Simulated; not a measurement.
Neutral thorium: order these configurations by energy. Method: Dirac Kohn-Sham, PBE, spin-unpolarised, spherical densities, finite nucleus; Fermi nuclear charge, rms radius of each element as measured or else 0.836 A^(1/3) + 0.57 fm; computed with a radial shooting solver on a logarithmic mesh with Libxc functionals. Sub-shells are occupied by j as written (lower j first in brackets). [Rn] 5f(5/2: 1, 7/2: 0) 6d(3/2: 1, 5/2: 0) 7s2; [Rn] 5f(5/2: 1, 7/2: 0) 6d(3/2: 2, 5/2: 0) 7s1; [Rn] 6d(3/2: 1, 5/2: 0) 7s2 7p(1/2: 1, 3/2: 0); [Rn] 6d(3/2: 2, 5/2: 0) 7s1 7p(1/2: 1, 3/2: 0); [Rn] 6d(3/2: 2, 5/2: 0) 7s2; [Rn] 6d(3/2: 3, 5/2: 0) 7s1.

Answer. From the lowest, in eV above it: [Rn] 6d(3/2: 2, 5/2: 0) 7s2 0.000; [Rn] 5f(5/2: 1, 7/2: 0) 6d(3/2: 1, 5/2: 0) 7s2 0.384; [Rn] 6d(3/2: 3, 5/2: 0) 7s1 1.177; [Rn] 5f(5/2: 1, 7/2: 0) 6d(3/2: 2, 5/2: 0) 7s1 1.945; [Rn] 6d(3/2: 1, 5/2: 0) 7s2 7p(1/2: 1, 3/2: 0) 1.965; [Rn] 6d(3/2: 2, 5/2: 0) 7s1 7p(1/2: 1, 3/2: 0) 2.717.

Run times: 6 timed runs behind this took 0.18 to 3.2 s of wall time each (median 0.2 s), on one thread (processor not recorded).
